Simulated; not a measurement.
`C[N](C)[Zn][Cl]` and `CN(C)[SiH2]S` differ in one atom or group.

PBE0-D4/def2-TZVP geometries, multiplicity 1. Each molecule was computed in one conformer, which needn't be the lowest.

Scalar relativity is left out up to krypton.

| property | `C[N](C)[Zn][Cl]` |
| --- | --- |
| LUMO energy (PBE/def2-TZVPP) / eV | -1.72 |
| HOMO–LUMO gap (PBE0/def2-TZVPP) / eV | 5.24 |
| HOMO–LUMO gap (ωB97M-V/def2-TZVPP) / eV | 9.19 |
| HOMO energy (PBE/def2-TZVPP) / eV | -4.84 |
| HOMO energy (B3LYP/def2-TZVPP) / eV | -5.88 |
| size of the dipole moment (ωB97M-V/def2-TZVPP) / D | 2.01 |

Task: What does the change do to each property? (Estimate.)

Result: the program gave:
```tsv
property	`CN(C)[SiH2]S`	shift
LUMO energy (PBE/def2-TZVPP) / eV	-0.47	1.25
HOMO–LUMO gap (PBE0/def2-TZVPP) / eV	6.96	1.72
HOMO–LUMO gap (ωB97M-V/def2-TZVPP) / eV	10.84	1.65
HOMO energy (PBE/def2-TZVPP) / eV	-5.31	-0.47
HOMO energy (B3LYP/def2-TZVPP) / eV	-6.36	-0.48
size of the dipole moment (ωB97M-V/def2-TZVPP) / D	1.93	-0.08
```

With PBE0 the HOMO falls by 0.51 eV and the LUMO rises by 1.22 eV, so the gap widens by about 1.73 eV. PBE moves the HOMO by -0.47 eV and ωB97M-V by -0.46 eV. Dipoles are sizes alone; their direction can turn.

B3LYP here is the variant with VWN-RPA as its local correlation; programs differ in this.

Positive LUMOs are unbound, so they and the gaps depend on the basis.

Wall-clock times of runs on species here (11 to 14 atoms): PBE0-D4/def2-TZVPP single point (2 runs), 2.5 to 4 s each on 4 to 8 threads; B97M-V/def2-TZVPP single point, 7 s on 8 threads; PBE0-D4/def2-TZVP relaxation (2 runs), 30 to 31 s each on 4 to 8 threads; PBE0-D4/def2-TZVP vibrational analysis, 1.9 min on 8 threads. The processor was Arm Neoverse V2. The hosts were shared, so the times are rough. The program was a development build.
